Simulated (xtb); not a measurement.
The aim was a calculation of I4Sn (SMILES [I][Sn]([I])([I])[I]), singlet, at a GFN2-xTB geometry (such geometries of metal compounds can be far from the true shape) with GFN2-xTB with ALPB(water) (xtb).

Here is a job for xtb.
```
$ xtb mol.xyz --gfn 2 --chrg 0 --uhf 0 --alpb water --json

# file mol.xyz
6

I    -1.65170208   -0.64443435   -2.09048008
I    -1.65170208   -0.64443435   -2.09048008
Sn    0.00000000   -0.00000000   -0.00000000
I     0.58452688    2.67655551   -0.08888920
I     2.31947770   -1.44851091   -0.18804700
I    -1.25230250   -0.58361025    2.36741629
```

It wrote (shortened):

```
   ID    Z sym.   atoms
    1   53 I      1, 2, 4-6
    2   50 Sn     3

           -------------------------------------------------
          |                Calculation Setup                |
           -------------------------------------------------

########################################################################
[ERROR] Program stopped due to fatal error
-3- Some atoms in the start geometry are *very* close
-2- XTB REFUSES TO CONTINUE WITH THIS CALCULATION!
-1- Found *very* short distance of  0.000E+00 for I1-I2
########################################################################
```

### Question
Find the mistake and give the fix.

### Answer
The line of atom 1 was pasted twice. The program stops before any SCF cycle: `-1- Found *very* short distance of  0.000E+00 for I1-I2`. Mend: delete the second copy.
```diff
 # file mol.xyz
-6
+5
-I    -1.65170208   -0.64443435   -2.09048008
```
The mended run converges to -17.58116 Eh.
